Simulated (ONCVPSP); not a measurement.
**Pseudopotential generation for lithium: ONCV, BLYP, scalar-relativistic.**

| Property | Result |
| --- | --- |
| Element | lithium |
| Generator | ONCVPSP 4.0.1 |
| Type | optimised norm-conserving Vanderbilt (ONCV) |
| Functional | BLYP |
| Relativity | scalar-relativistic |
| Frozen core | none |
| Valence charge | 3 |
| Reference configuration | 1s2 2s1 |
| Partial waves | 1s+2s: rc 1.20 bohr, ncon 4, nbas 8, qcut 9 1/bohr, 2 projectors; p scattering state at 0.11 Ha: rc 1.25 bohr, ncon 4, nbas 7, qcut 5.4 1/bohr, 2 projectors, debl 1.3 Ha |
| Local potential | polynomial inside 1.10 bohr (lpopt 5, dvloc0 0 Ha) |
| Core correction | none |

All-electron outer shells of the reference configuration (BLYP, scalar-relativistic, ld1.x):

```tsv
shell	level (eV)	outermost node (bohr)	outermost maximum (bohr)
1s	-52.06	–	0.36
2s	-2.75	0.83	3.05
```

Calculated quality:

```
Cutoffs needed           : 32 Ha and 38 Ha (the cutoffs (Ha) at which the residual kinetic energy of the hardest occupied pseudo-wave falls to 1 and 0.1 mHa per electron)
Ghost test               : no bound ghost flagged; no localised positive-energy state flagged
Largest excitation error : +1197 meV (all-electron minus pseudo) for 1s1 2s1, out of 4 test configurations
```

Generation and tests took about 3 s on one core of a shared server CPU.
